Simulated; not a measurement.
Species: the fluorine ion F2+. Configuration: 1s1.5 2s2 2p3 3s0.5 (fractional occupations, a model configuration).

Method: Dirac Kohn-Sham, PBE, spin-unpolarised, spherical densities, point nucleus; open shells are shared between the two j in proportion to 2j + 1; computed with a radial shooting solver on a logarithmic mesh with Libxc functionals.

Energy parts (hartree):
part                      energy
total                  -84.46020
kinetic                 84.43759
electron-nucleus      -193.57490
Hartree                 32.51219
exchange-correlation    -7.83508

Orbitals (lengths in bohr, moments of r in powers of bohr; <r^-3> diverges for s and p1/2):
| orbital | occ. | eigenvalue (hartree) | <r^-3> | <r^4> | small-component weight |
|---|---|---|---|---|---|
| 1s1/2 | 1.5 | -27.79080 | - | 0.004226 | 1.02e-03 |
| 2s1/2 | 2 | -2.83458 | - | 1.505 | 1.47e-04 |
| 2p1/2 | 1 | -2.16148 | - | 1.562 | 1.36e-04 |
| 2p3/2 | 2 | -2.15741 | 12.82 | 1.571 | 1.36e-04 |
| 3s1/2 | 0.5 | -0.66217 | - | 119.5 | 2.75e-05 |
| 3p1/2 | 0 | -0.52380 | - | 183.5 | 2.32e-05 |
| 3p3/2 | 0 | -0.52336 | 1.392 | 184.0 | 2.32e-05 |

The highest occupied level is 3s1/2 at -18.019 eV. Summed over all electrons, <r^2> = 8.837 bohr^2, which gives a Langevin (diamagnetic) susceptibility term of -7 x 10^-6 cm^3/mol.

Cost: the calculation behind this took 0.06 s on one thread (processor not recorded).
